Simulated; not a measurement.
Values are calculated unless marked as measured or tabulated.
Cf3+, 95 electrons, occupied as [Rn] 5f8.5 7p0.5 (fractional occupations, a model configuration). Level of theory: Dirac Kohn-Sham, PBE, spin-unpolarised, spherical densities, finite nucleus; open shells fill j = l - 1/2 first; Fermi nuclear charge, rms radius 5.84 fm (estimated from 0.836 A^(1/3) + 0.57 fm) (a radial shooting solver on a logarithmic mesh with Libxc functionals).

Radial electron density D(r) = 4 pi r^2 rho(r):

```
   r/bohr * D(r) (the largest magnitude, 193, reaches the edge; | marks zero)
 0.002157 |                     *
 0.002531 |                        *
 0.002946 |                            *
 0.003458 |                                *
 0.004057 |                                    *
 0.004761 |                                       *
 0.005588 |                                          *
 0.006557 |                                           *
 0.007695 |                                            *
  0.00903 |                                            *
   0.0106 |                                          *
  0.01244 |                                        *
  0.01459 |                                       *
  0.01713 |                                      *
   0.0201 |                                        *
  0.02358 |                                           *
  0.02768 |                                                *
  0.03248 |                                                    *
  0.03811 |                                                      *
  0.04473 |                                                    *
  0.05249 |                                                *
  0.06159 |                                            *
  0.07228 |                                            *
  0.08415 |                                                *
  0.09875 |                                                    *
   0.1159 |                                                     *
    0.136 |                                              *
   0.1596 |                                      *
   0.1873 |                                  *
   0.2198 |                                    *
   0.2579 |                                       *
   0.3026 |                                    *
   0.3552 |                           *
   0.4168 |                  *
   0.4891 |              *
    0.574 |             *
   0.6735 |            *
   0.7904 |          *
   0.9276 |       *
    1.089 |     *
    1.277 |   *
    1.499 |  *
    1.759 | *
    2.064 |*
    2.403 *
     2.82 *
    3.309 *
    3.884 *
    4.558 *
    5.348 *
    6.276 *
    7.365 *
    8.643 *
```

D(r) has 4 maxima, at r = 0.00782, 0.0384, 0.108, 0.262 bohr, and minima at 0.0165, 0.0673, 0.189 bohr, inside which lie 2.10, 10.78, 30.18 electrons.

Run time: the calculation behind this took 0.16 s of wall time on one thread (processor not recorded).
